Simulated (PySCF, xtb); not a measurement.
Te(I)(OMe) (CH₃IOTe), SMILES CO[Te]I.

Coordinates come from a B3LYP-D3(BJ)/def2-SVP optimisation. The structure was generated by enumeration, and PubChem lists no compound with its InChIKey, so it may never have been made. The def2 effective core potentials stand for the cores of I, Te; spin–orbit coupling is left out. The values are those of a single conformer.

Calculation: PySCF with IEF-PCM-B3LYP/def2-SVP.

The values are the electrostatic part of the solvation free energy, E(continuum) − E(gas) at the gas-phase geometry, in a cavity of scaled van der Waals radii (PySCF's table); cavitation and dispersion terms are not included. In vacuum the orbital gap is 3.02 eV. The dipole moment in vacuum is 1.61 D.

```json
[
 {"solvent": "water", "ε": "78.36", "ΔG(elec) (kcal/mol)": "-3.7", "dipole (D)": "2.17", "gap (eV)": "3.12"},
 {"solvent": "dichloromethane", "ε": "8.93", "ΔG(elec) (kcal/mol)": "[?]", "dipole (D)": "[?]", "gap (eV)": "[?]"},
 {"solvent": "diethylether", "ε": "4.24", "ΔG(elec) (kcal/mol)": "-2.4", "dipole (D)": "1.97", "gap (eV)": "3.09"}
]
```

Q: Some entries are withheld; supply them. (An estimate is asked for; the answer gives what the named calculation found.)

A: 
- dichloromethane, ΔG(elec) (kcal/mol): -3.1
- dichloromethane, dipole (D): 2.07
- dichloromethane, gap (eV): 3.11

For comparison, GFN2-xTB/ALPB(water) (xtb, at the GFN2-xTB geometry, all terms of that model) gives -2.8 kcal/mol.
